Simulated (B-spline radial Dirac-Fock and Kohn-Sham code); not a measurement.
**Scattering functions of Am⁸⁴⁺**

System: Am⁸⁴⁺ in the configuration [Ne] 3s1.

Input of the calculation (task.json; shells as n, l, electrons):

```json
{"items": [{
  "Z": 95,
  "q": 84,
  "cfg": [[1, 0, 2], [2, 0, 2], [2, 1, 6], [3, 0, 1]],
  "A": 243,
  "rrms": 5.9048,
  "do": ["scatter"],
  "s": [0.0, 0.05, 0.1, 0.15, 0.2, 0.25, 0.3, 0.35, 0.4, 0.45, 0.5, 0.6, 0.7, 0.8, 0.9, 1.0, 1.1, 1.2, 1.4, 1.6, 1.8, 2.0, 2.5, 3.0, 3.5, 4.0, 5.0, 6.0],
  "pz": [0, 0.1, 0.2, 0.3, 0.4, 0.5, 0.6, 0.8, 1.0, 1.2, 1.4, 1.6, 1.8, 2.0, 2.5, 3.0, 4.0, 5.0, 7.0, 10.0, 15.0, 20.0, 30.0, 40.0, 60.0, 100.0],
  "hv_scatter": [2000, 8047.8, 10000, 20000, 30000, 50000, 100000, 500000]
}]}
```

Launch: `python xray_run.py task.json out`

These are calculated numbers from a radial atomic solver; the model is configuration-average Dirac-Fock orbitals. f₀ is the Fourier transform of the spherical electron density, S the Waller-Hartree incoherent function, and s = sin θ/λ. The electron scattering factor follows from the Mott-Bethe formula f_e = 0.023934 Å⁻¹·(Z − f₀)/s².

```tsv
s (Å⁻¹)	f₀	S	f_e (Å)
0	11.000	0.000	–
0.05	10.999	0.001	804.190
0.1	10.997	0.005	201.054
0.15	10.993	0.011	89.362
0.2	10.987	0.020	50.269
0.25	10.979	0.031	32.175
0.3	10.970	0.045	22.346
0.35	10.960	0.061	16.420
0.4	10.947	0.079	12.573
0.45	10.933	0.100	9.936
0.5	10.918	0.123	8.050
0.6	10.882	0.175	5.592
0.7	10.840	0.236	4.111
0.8	10.793	0.305	3.149
0.9	10.739	0.380	2.490
1	10.680	0.463	2.018
1.1	10.615	0.551	1.669
1.2	10.546	0.644	1.404
1.4	10.392	0.844	1.033
1.6	10.222	1.057	0.793
1.8	10.036	1.278	0.628
2	9.838	1.504	0.510
2.5	9.302	2.070	0.328
3	8.733	2.623	0.229
3.5	8.156	3.158	0.170
4	7.589	3.680	0.131
5	6.521	4.685	0.085
6	5.561	5.609	0.059
```

f₀ starts at the number of electrons, 11. The sum of ⟨r²⟩ over the electrons is 0.04497 bohr². For an ion f_e diverges as s goes to zero, because of the net charge.
